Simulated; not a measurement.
The iodine ion I+, 52 electrons, occupied as [Kr] 4d10 5s2 5p4.

Calculated with a radial shooting solver on a logarithmic mesh with Libxc functionals: scalar-relativistic Kohn-Sham, PW91, spin-unpolarised, spherical densities, point nucleus.

Energy parts (hartree):
part                        energy
total                  -7116.97512
kinetic                 7470.52930
electron-nucleus      -17201.80256
Hartree                 2796.01131
exchange-correlation    -181.71317

Orbitals (lengths in bohr, moments of r in powers of bohr):
orbital  occ.  eigenvalue (hartree)      <r^4>
1s          2             -1212.676  2.641e-06
2s          2             -187.6649  0.0004501
2p          6             -168.4821  0.0003254
3s          2             -38.15753    0.01933
3p          6             -31.94170    0.02031
3d         10             -22.63009    0.01774
4s          2              -6.98939     0.5629
4p          6              -5.04098     0.7778
4d         10              -2.20020      1.689
5s          2              -0.96778      26.18
5p          4              -0.56631      60.26

The highest occupied level is 5p at -15.410 eV. The density falls to 0.001 e/bohr^3 at r = 4.19 bohr. For comparison, the ionisation energy in NIST's Atomic Spectra Database is 19.131 eV (measured). In exact Kohn-Sham theory the highest level is minus the ionisation energy, but local and semilocal functionals leave it too shallow, through self-interaction and a potential that decays too fast; potentials with the right tail come closer.

Beside tabulated values, note that spin-unpolarised runs miss the spin-polarisation part of the exchange energy of open shells.

The calculation behind this needed 0.17 s on one thread (processor not recorded).
